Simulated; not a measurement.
Polarisabilities and homonuclear dispersion coefficients (atomic units). Calculated with a radial shooting solver on a logarithmic mesh with Libxc functionals: scalar-relativistic Kohn-Sham, PBE, spin-unpolarised, spherical densities, finite nucleus; Fermi nuclear charge, rms radius of each element as measured or else 0.836 A^(1/3) + 0.57 fm. Response by self-consistent Sternheimer equations with the Hartree and adiabatic LDA kernel, the relativistic mass of each level held fixed and spin-orbit coupling left out. For heavy and open-shell atoms this level of theory can miss by tens of per cent. "Uncoupled" leaves out the induced potential. Quadrupole and octupole values are given only where no p, d or f shell is open.

| species | configuration | alpha1 (bohr^3) | alpha1, uncoupled | alpha2 (bohr^5) | alpha3 (bohr^7) | C6 | C8 | recommended alpha1 |
|---|---|---|---|---|---|---|---|---|
| Sc | [Ar] 3d1 4s2 | 118.4 | 230.1 | - | - | 1462 | - | 97 +/- 10 |
| Db3+ | [Rn] 5f14 6d2 | 10.63 | 16.90 | - | - | 67.84 | - | - |
| Tl+ | [Hg] | 19.80 | 39.28 | 94.28 | 1009 | 159.3 | 4127 | - |
| B+ | [He] 2s2 | 10.53 | 19.56 | 29.19 | 180.8 | 28.39 | 531.4 | - |

Recommended values: Schwerdtfeger and Nagle, table of static dipole polarisabilities (2023 update), measured or computed.

Beside tabulated values, note that spin-unpolarised runs miss the spin-polarisation part of the exchange energy of open shells.

Run times: 4 timed runs behind this needed 0.08 to 1 s of wall time each, on one thread (processor not recorded).
